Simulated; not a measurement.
# Ligand exchange: BH2Cl + HI → BH2I + HCl

Gas-phase species: BH2Cl `BCl`, singlet; HI, singlet; BH2I `BI`, singlet; HCl (hydrogen chloride), singlet. The partners trade Cl for I: B–Cl and H–I bonds give way to B–I and H–Cl.

Shapes, held fixed at every level: PBE0-D4/def2-TZVP. Programs: an electronic-structure code. The zero-point and thermal change to 298 K, harmonic and unscaled (PBE0-D4/def2-TZVP), is +1.6 kJ/mol.

| level | kind | ΔH(298 K) (kJ/mol) | less CCSD(T)/def2-TZVPP | core time (sum over the molecules) |
| --- | --- | --- | --- | --- |
| HF/def2-TZVPP | Hartree–Fock | +31.3 | +7.8 | – |
| PBE-D4/def2-TZVPP | GGA | +24.2 | +0.7 | 4.9 s |
| r2SCAN-D4/def2-TZVPP | meta-GGA | +26.1 | +2.6 | 10 s |
| B3LYP-D4/def2-TZVPP | global hybrid | +28.2 | +4.7 | 5.7 s |
| PBE0-D4/def2-TZVPP | global hybrid | +24.7 | +1.2 | 4.4 s |
| wB97X-V/def2-TZVPP | range-separated hybrid | +29.0 | +5.5 | 13 s |
| CCSD(T)/def2-TZVPP | coupled cluster or CI | +23.5 | 0.0 | – |

The highest level, CCSD(T)/def2-TZVPP, gives ΔH(298 K) = +23.5 kJ/mol; the levels span +23.5 to +31.3. The column of differences is taken from that level and isn't an error. No measured value is set beside it here. For atoms past krypton def2 sets carry core potentials with scalar relativity. Outer-core shells of I are correlated, in sets that cover them unevenly. Core time is wall time times threads, on shared x86 and Arm servers, and rough.

Timing: 22 timed runs behind this (inputs of 2 to 4 atoms) needed 0.2 to 7.5 s of wall time each (median 0.72 s), on 2 to 4 threads of Arm Neoverse V1 (where recorded). Among them: PBE0-D4/def2-TZVPP single point (3 runs), 0.2 to 0.55 s each; PBE0-D4/def2-TZVP vibrational analysis (4 runs), 1.5 to 7.5 s each. The times give a sense of scale, and aren't a controlled comparison. Some hosts were shared, so the times are rough. The program was a development build.
